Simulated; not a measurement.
Results of a calculation; reference values are marked as such.
Valence configurations of neutral neptunium (all share [Rn]). Code: a radial shooting solver on a logarithmic mesh with Libxc functionals. Model: Dirac Kohn-Sham, PBE, spin-unpolarised, spherical densities, point nucleus; open shells fill j = l - 1/2 first. Energies are relative to 5f4 6d1 7s2; eigenvalues in eV.

[
 {"valence": "5f5 7s2", "E (eV)": "-0.785", "e(5f5/2)": "-1.486", "e(6d3/2)": "-", "e(7p1/2)": "-", "e(7s1/2)": "-3.817"},
 {"valence": "5f4 6d1 7s2", "E (eV)": "0.000", "e(5f5/2)": "-4.287", "e(6d3/2)": "-2.463", "e(7p1/2)": "-", "e(7s1/2)": "-4.238"},
 {"valence": "5f4.5 6d1 7s1.5", "E (eV)": "0.364", "e(5f5/2)": "-2.398", "e(6d3/2)": "-1.810", "e(7p1/2)": "-", "e(7s1/2)": "-3.861"},
 {"valence": "5f4 6d0.5 7s2 7p0.5", "E (eV)": "0.541", "e(5f5/2)": "-5.367", "e(6d3/2)": "-3.197", "e(7p1/2)": "-1.938", "e(7s1/2)": "-4.773"},
 {"valence": "5f3.5 6d1.5 7s2", "E (eV)": "1.194", "e(5f5/2)": "-5.832", "e(6d3/2)": "-2.868", "e(7p1/2)": "-", "e(7s1/2)": "-4.418"},
 {"valence": "5f4.5 6d1.5 7s1", "E (eV)": "1.405", "e(5f5/2)": "-2.031", "e(6d3/2)": "-1.603", "e(7p1/2)": "-", "e(7s1/2)": "-3.714"},
 {"valence": "5f4 6d2 7s1", "E (eV)": "1.866", "e(5f5/2)": "-3.355", "e(6d3/2)": "-1.922", "e(7p1/2)": "-", "e(7s1/2)": "-3.870"},
 {"valence": "5f4 6d3", "E (eV)": "3.879", "e(5f5/2)": "-2.652", "e(6d3/2)": "-1.535", "e(7p1/2)": "-", "e(7s1/2)": "-"},
 {"valence": "5f3 6d1 7s2 7p1", "E (eV)": "4.977", "e(5f5/2)": "-9.787", "e(6d3/2)": "-4.861", "e(7p1/2)": "-2.447", "e(7s1/2)": "-5.669"},
 {"valence": "5f2 6d1 7s2 7p2", "E (eV)": "14.866", "e(5f5/2)": "-15.790", "e(6d3/2)": "-7.418", "e(7p1/2)": "-3.277", "e(7s1/2)": "-7.023"}
]

NIST lists [Rn] 5f4 6d1 7s2 as the ground configuration; this level of theory puts 5f5 7s2 lower, by 0.785 eV. The energies are those of spherical spin-averaged densities, not of single terms.

Cost: 10 timed runs behind this took 0.19 to 0.21 s of wall time each (median 0.2 s), on one thread (processor not recorded).
